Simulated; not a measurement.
Species: W+. Configuration: [Xe] 4f14 5d4 6p1 (not the ground configuration). Method: scalar-relativistic Kohn-Sham, BLYP, spin-unpolarised, spherical densities, point nucleus; computed with a radial shooting solver on a logarithmic mesh with Libxc functionals.

Unscreened Slater integrals over Kohn-Sham orbitals (eV).

integral,value
"F0(6p,6p)",6.3766
"F2(6p,6p)",3.4490
"F0(6p,5d)",7.7587
"F2(6p,5d)",2.6729
"G1(6p,5d)",1.5766
"G3(6p,5d)",1.1797
"F0(6p,4f)",8.4597
"F2(6p,4f)",0.80380
"G2(6p,4f)",0.19859
"G4(6p,4f)",0.17953
"F0(6p,5p)",8.1347
"F2(6p,5p)",1.7147
"G0(6p,5p)",0.31216
"G2(6p,5p)",0.41566
"F0(5d,5d)",12.756
"F2(5d,5d)",6.4718
"F4(5d,5d)",4.2166
"F0(5d,4f)",16.764
"F2(5d,4f)",3.6552
"F4(5d,4f)",1.6861
"G1(5d,4f)",1.3959
"G3(5d,4f)",1.2008
"G5(5d,4f)",0.93160
"F0(5d,5p)",15.116
"F2(5d,5p)",7.0714
"G1(5d,5p)",8.2218
"G3(5d,5p)",5.0384
"F0(4f,4f)",41.350
"F2(4f,4f)",19.947
"F4(4f,4f)",12.576
"F6(4f,4f)",9.0653
"F0(4f,5p)",24.046
"F2(4f,5p)",7.6676
"G2(4f,5p)",3.4070
"G4(4f,5p)",2.7392
"F0(5p,5p)",19.636
"F2(5p,5p)",10.562

Derived for the open shells (J is the average intra-shell exchange parameter used in DFT+U). 5d: Racah B = F2/49 - 5 F4/441 = 0.08427 eV, C = 35 F4/441 = 0.3346 eV, C/B = 3.97, F4/F2 = 0.652, J = (F2 + F4)/14 = 0.7635 eV. 6p: J = F2/5 = 0.6898 eV.

Timing: the run behind this took 0.13 s (wall time) on one thread (processor not recorded).
